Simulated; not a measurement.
The numbers below are computed, except where a source is named.
Kinetic energies: the exact non-interacting value of the Kohn-Sham orbitals and orbital-free approximations, as 100 (|E| - |E exact|)/|E exact|, negative where the magnitude is too small. Species: Rf4+ [Rn] 5f14; Cd [Kr] 4d10 5s2; Os43+ [Ar] 3d10 4s2 4p3; Tl+ [Hg]. Code: a radial shooting solver on a logarithmic mesh with Libxc functionals. Model: non-relativistic Kohn-Sham, PBE, spin-polarised, spherical densities, point nucleus. Every spin shell is full or empty, so the densities are truly spherical. Functionals are evaluated on that one density, not self-consistently.

\begin{tabular}{lrrrr}
functional & Rf4+ & Cd & Os43+ & Tl+ \\ \hline
exact (hartree) & 34333.0 & 5464.79 & 15069.8 & 18960.9 \\
Thomas-Fermi & -4.23 & -5.35 & -5.03 & -4.60 \\
von Weizsacker & -67.60 & -57.89 & -60.46 & -64.75 \\
TF + vW/9 & -0.63 & -0.67 & -0.64 & -0.68 \\
LC94 & +0.04 & +0.08 & +0.09 & +0.02 \\
APBEK & +0.06 & +0.13 & +0.12 & +0.05 \\
revAPBEK & +0.18 & +0.32 & +0.29 & +0.18 \\
Perdew 92 & -0.62 & -0.66 & -0.63 & -0.67 \\
Pearson & -0.75 & -0.92 & -0.88 & -0.83 \\
LKT & +14.43 & +19.49 & +18.21 & +15.84 \\
PG1 & +11.22 & +15.33 & +14.31 & +12.34 \\
DePristo-Kress & -0.19 & -0.08 & -0.10 & -0.20 \\
Ernzerhof & -0.45 & -0.39 & -0.36 & -0.47 \\
\end{tabular}

Cost: 4 timed runs behind this took 0.24 to 0.47 s of wall time each, on one thread (processor not recorded).
